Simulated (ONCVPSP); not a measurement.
# Logarithmic derivatives: Fr (Z = 87), ONCV

```json
{"Element": "Fr", "Generator": "ONCVPSP 4.0.1", "Type": "optimised norm-conserving Vanderbilt (ONCV)", "Functional": "BLYP", "Relativity": "scalar-relativistic", "Frozen core": "[Xe] 4f14 5d10", "Valence charge": "9", "Reference configuration": "6s2 6p6 7s0.5 (charge +0.5)", "Partial waves": "6s+7s: rc 3.30 bohr, ncon 3, nbas 7, qcut 4.8 1/bohr, 2 projectors; 6p: rc 2.85 bohr, ncon 4, nbas 7, qcut 5.2 1/bohr, 3 projectors, debl 3.2 Ha; d scattering state at 0.18 Ha: rc 2.55 bohr, ncon 4, nbas 8, qcut 3.4 1/bohr, 2 projectors, debl 1.6 Ha", "Local potential": "polynomial inside 1.60 bohr (lpopt 1, dvloc0 2 Ha)", "Core correction": "none"}
```

In the d channel the program set the typed energies aside and used 0.050, 1.650 Ha.

The phase is arctan(r·R′/R) of the radial function R(r), unwrapped; energies in Ha, scanned from -3 to 5 Ha. A pole is an energy at which the radial function vanishes at the test radius. The pseudo phase is shifted by a multiple of π to meet the all-electron one at the reference energy, and phase errors are pseudo minus all-electron; the curves can meet again beyond the range given. Levels narrower than the energy grid can be missing from the lists of poles.

Q: For each channel, where are the poles, and over which energies does the pseudopotential scatter like the atom?

A:

```tsv
channel	radius (bohr)	reference energy (Ha)	poles, all-electron	poles, pseudo	unbroken range about the reference energy with phases within 0.05 rad	phase error 1 Ha above the reference energy (rad)
s	3.34	-0.15	-1.08, 1.21, 4.59	-1.08, 1.12, 1.55, 4.56	below 1.2	-0.006
p	2.90	-0.53	-0.17, 3.15	-0.17, 3.15	the whole range	-0.001
d	2.59	0.05	-2.18, 1.52	1.52, 4.01	-2.0 to 2.7	-0.001
```

Note: no bound ghost flagged; GHOST(+) flagged for s at 37.0 eV, p at 233.6 eV.

Phases in the d channel:

```csv
E (Ha),all-electron,pseudo
-2.98,1.365,-1.768
-2.54,1.329,-1.789
-2.10,-1.751,-1.819
-1.66,-1.848,-1.863
-1.22,-1.929,-1.938
-0.78,-2.084,-2.091
-0.34,-2.546,-2.550
0.10,-3.819,-3.819
0.54,-4.407,-4.409
0.98,-4.596,-4.597
1.42,-4.695,-4.695
1.86,-4.770,-4.770
2.30,-4.851,-4.857
2.74,-4.986,-5.047
3.18,-5.407,-6.776
3.62,-7.009,-7.709
4.06,-7.543,-7.869
4.50,-7.685,-8.003
4.94,-7.753,-8.339
```

The ONCVPSP run behind this took 4.7 s of wall time on one thread (processor not recorded).
